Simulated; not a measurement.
A set of 12 reactions (substitution), with CCSD(T)/CBS values in kJ/mol:

```csv
reaction,ΔE
`CCCCCCCCC` + H₂Te → `CCC[TeH]` + `CCCCCC`,-15.6
`Clc1ccsc1` + HBr → `Brc1ccsc1` + HCl,-7.7
`C=C=CCF` + H₂S → `C=C=CS` + `CF`,23.5
`CC1OB1O` + `C[SiH](O)S` → `CO[SiH](C)S` + `OB1CO1`,70.1
`C=CNCC` + `BO` → `BOC=C` + `CCN`,32.3
`CC(C)O[SiH](F)F` + `[OH][Sn][OH]` → `CC(C)[O][Sn][OH]` + `O[SiH](F)F`,6.4
`C[O][Sn]([O]C)([O]C)[O]C` + CH₃SH → `CSC` + `C[O][Sn]([OH])([O]C)[O]C`,-59.3
`O=C(/C=C/O)C(F)(F)F` + `FC(F)(F)S` → `FC(F)(F)SC(F)(F)F` + `O=C/C=C\O`,11.8
`C#CC1CC1` + `[NH2][SnH2][OH]` → `C#C[O][SnH2][NH2]` + `C1CC1`,48.7
`CC([SiH3])=C=N` + `NBCN` → `CNBCN` + `N=C=C[SiH3]`,28.9
`CC[SiH](O)[SiH3]` + `[OH][Sn][Cl]` → `C[O][Sn][Cl]` + `C[SiH](O)[SiH3]`,35.1
`C=CCC` + `CCCCN` → `CCCCNC` + `C=CC`,26.3
```

Computed with an electronic-structure code on PBE0-D4/def2-TZVP structures; ΔE is electronic, products minus reactants. CBS: MP2 limit from def2 TZ/QZ plus the TZ coupled-cluster correction, frozen cores. This one scheme is used for every species. Double bonds are as drawn, so ΔE can hold a change between cis and trans. Functionals use def2-TZVPP. B3LYP here is the variant with VWN-RPA as its local correlation; programs differ in this. def2 core potentials past Kr. For Br, Sn, Te outer-core shells are correlated without core-valence functions, which leaves a few kJ/mol of doubt a bond. Scalar relativity is left out up to krypton. Each species was taken in one conformer, which may not be the lowest.

Question: Give the mean, mean absolute and largest difference (level minus CCSD(T)/CBS, kJ/mol) for: PBE-D4, r2SCAN-D4, B3LYP-D4, ωB97X-V, r2SCAN, B3LYP, HF/def2-TZVPP, MP2/def2-TZVPP, SCS-MP2/def2-TZVPP, HF/def2-QZVPP, MP2/def2-QZVPP, SCS-MP2/def2-QZVPP, MP2/CBS(def2), CCSD/CBS(def2). (An estimate is asked.)

Answer: The calculation gave: 
```
             level  mean  mean absolute  largest
            PBE-D4  -3.5            5.6    -17.5
         r2SCAN-D4  -1.9            4.6    -15.0
          B3LYP-D4  -3.0            5.2    -14.8
           ωB97X-V  -0.6            4.3    -13.1
            r2SCAN  -2.2            4.3    -14.9
             B3LYP  -2.8            4.9    -14.2
     HF/def2-TZVPP   1.1            9.3     28.3
    MP2/def2-TZVPP   0.1            2.6      6.2
SCS-MP2/def2-TZVPP  -0.1            2.1      8.3
     HF/def2-QZVPP   1.1            9.3     27.8
    MP2/def2-QZVPP   0.0            3.6      6.4
SCS-MP2/def2-QZVPP  -0.1            1.7      5.6
     MP2/CBS(def2)  -0.1            4.5     -7.5
    CCSD/CBS(def2)   1.0            1.5      7.0
```

The largest T1 diagnostic in the set is 0.018, for `O=C/C=C\O` (customary mark 0.02).

CCSD(T)/CBS is a level of theory with its own doubt, and the functionals carry their triple-zeta basis error, so these figures describe this set and don't rank the functionals.

Wall-clock times of runs on species here (2 to 29 atoms): PBE-D4/def2-TZVPP single point (48 runs), 0.2 to 9.5 s each on 2 to 4 threads, plus one NVIDIA H100 GPU for 12 of the runs; r2SCAN-D4/def2-TZVPP single point (48 runs), 0.45 to 12 s each on 2 to 4 threads, plus one NVIDIA H100 GPU for 12 of the runs; MP2/def2-QZVPP single point (40 runs), 4.1 to 40 s each on 2 to 4 threads, plus one NVIDIA H100 GPU for 12 of the runs; PBE0-D4/def2-TZVP vibrational analysis (34 runs), 1.5 s to 3.9 min each on 2 to 4 threads, plus one NVIDIA H100 GPU for 2 of the runs. They ran on various AMD EPYC, Arm Neoverse and Intel Xeon processors (where recorded). Some hosts and some GPUs were shared, so the times are rough. The program was a development build.
